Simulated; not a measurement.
Computed with CAM-B3LYP/cc-pVTZ // B3LYP-D3(BJ)/def2-TZVP.

Input:
```yaml
crystal:
  periodic: [false, false, false]
  atoms:
    - { symbol: Si, position_ang: [-1.778481, -0.152363, -0.095311] }
    - { symbol: N, position_ang: [-0.000025, 0.00022, 0.000055] }
    - { symbol: Si, position_ang: [1.778473, 0.152399, 0.095316] }
    - { symbol: H, position_ang: [-1.971922, -1.131346, -1.184235] }
    - { symbol: H, position_ang: [-2.215765, 1.223622, -0.40681] }
    - { symbol: H, position_ang: [-2.145188, -0.634979, 1.251606] }
    - { symbol: H, position_ang: [1.993187, 0.728243, 1.438404] }
    - { symbol: H, position_ang: [2.242217, -1.240258, -0.069145] }
    - { symbol: H, position_ang: [2.097503, 1.054462, -1.02988] }
basis:
  gaussian: { orbitals: cc-pVTZ }
hamiltonian:
  xc: cam_b3lyp
total_charge: 1
magnetization:
  spin_polarized: true
  initial_magnetization: 2
```

Output:

```
WARN dft: RAYON_NUM_THREADS=2 ignored (pool sized by the plan → 2); use --threads N
Functional definition: CAM-B3LYP
1103 factors; their error is unknown
288 factors; integrals over basis functions are off by at most 1.7e-5 eV
mean field evaluation 1: about -17318.2015 eV, gradient 5.7e1 eV
mean field evaluation 2: about -17292.1139 eV, gradient 8.4e1 eV
mean field evaluation 4: about -17333.4074 eV, gradient 3.9e0 eV
mean field evaluation 8: about -17333.5607 eV, gradient 1.9e-1 eV
mean field evaluation 16: about -17333.5973 eV, gradient 3.6e-4 eV
mean field -17333.59732041 eV, -636.9979523909 hartree, gradient 5.9e-5 eV, S^2 2.013545; 0 other end points of the search recorded, 0 dependent functions left out
reference -17333.59746704 eV, -636.9979577793 hartree; 21, 19 occupied and 161, 163 virtual orbitals, 1103 factors
Total energy: -17333.59746704 eV, -636.9979577793 hartree
```
